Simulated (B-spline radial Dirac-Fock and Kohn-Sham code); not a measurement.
## Two-hole binding energies of Th⁴⁶⁺

System: Th⁴⁶⁺ in the configuration 1s2 2s2 2p6 3s2 3p6 3d10 4s2 4p6 4d8.

The run's input, task.json:

```json
{"items": [{
  "Z": 90,
  "q": 46,
  "cfg": [[1, 0, 2], [2, 0, 2], [2, 1, 6], [3, 0, 2], [3, 1, 6], [3, 2, 10], [4, 0, 2], [4, 1, 6], [4, 2, 8]],
  "A": 232,
  "rrms": 5.7848,
  "do": ["binding", "quiet", "double"]
}]}
```

Launch: `python xray_run.py task.json out`

Model: Dirac-Fock energy differences between relaxed states, corrected for Breit and QED terms. Program: a radial atomic solver. U is the two-hole binding energy less the two single-hole energies, the effective repulsion of the holes after relaxation. Each two-hole energy is an average over J within one jj subconfiguration.

```tsv
holes	E(a) (eV)	E(b) (eV)	E(ab) (eV)	U (eV)
1s⁻²	111832.0	111832.0	225668.0	2004.0
1s⁻¹ 2p3/2⁻¹	111832.0	18489.5	130817.1	495.7
1s⁻¹ 3p1/2⁻¹	111832.0	6982.9	119053.0	238.2
2s⁻²	22666.9	22666.9	45700.9	367.1
2s⁻¹ 2p1/2⁻¹	22666.9	21882.2	44906.2	357.0
2p1/2⁻²	21882.2	21882.2	44231.8	467.4
2s⁻¹ 2p3/2⁻¹	22666.9	18489.5	41479.9	323.5
2p1/2⁻¹ 2p3/2⁻¹	21882.2	18489.5	40756.5	384.8
2p1/2⁻¹ 3s⁻¹	21882.2	7331.6	29396.6	182.8
2s⁻¹ 3p3/2⁻¹	22666.9	6181.9	29020.9	172.1
2p1/2⁻¹ 3p3/2⁻¹	21882.2	6181.9	?	?
2p3/2⁻¹ 3s⁻¹	18489.5	7331.6	25998.6	177.5
3p1/2⁻²	6982.9	6982.9	14119.1	153.3
3p1/2⁻¹ 3p3/2⁻¹	6982.9	6181.9	13301.1	136.3
```

Problem. Give the missing two-hole energy and U.

Solution. E(ab) = 28243.3 eV and U = 179.2 eV.

Values without a named source are computed, but for edge energies of neutral atoms, which are taken from tables.
